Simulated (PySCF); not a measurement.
This script is equivalent to a calculation on Cm⁵⁰⁺ (curium, charge +50).

```python
from pyscf import gto, scf, dft, mp, cc
mol = gto.M(atom="Cm 0 0 0", charge=50, spin=0, symmetry="D2h",
            basis=gto.etbs([(0, 18, 6.6, 2.5), (1, 14, 8.6, 2.5), (2, 9, 8.6, 2.5), (3, 4, 42, 2.7), (4, 3, 64, 2.7)]),
            nucmod="G")
mf = scf.UHF(mol).sfx2c1e()
mf.irrep_nelec = {'Ag': (8, 8), 'B1g': (2, 2), 'B2g': (2, 2), 'B3g': (2, 2), 'B1u': (3, 3), 'B2u': (3, 3), 'B3u': (3, 3)}
mf.kernel()
```

Question: What total energy does it give?

Answer: -29522.24053 hartree (calculated).

Question: Which occupied shell lies highest, and where?

Answer: 4d, at -3007.2 eV.

Spin-orbit coupling, which splits the p, d and f shells strongly at this Z, is absent.

The run behind this took 8.5 s on 2 threads of Arm Neoverse V2. The host was shared with other jobs. Work shared with other runs, such as the integrals, isn't counted.
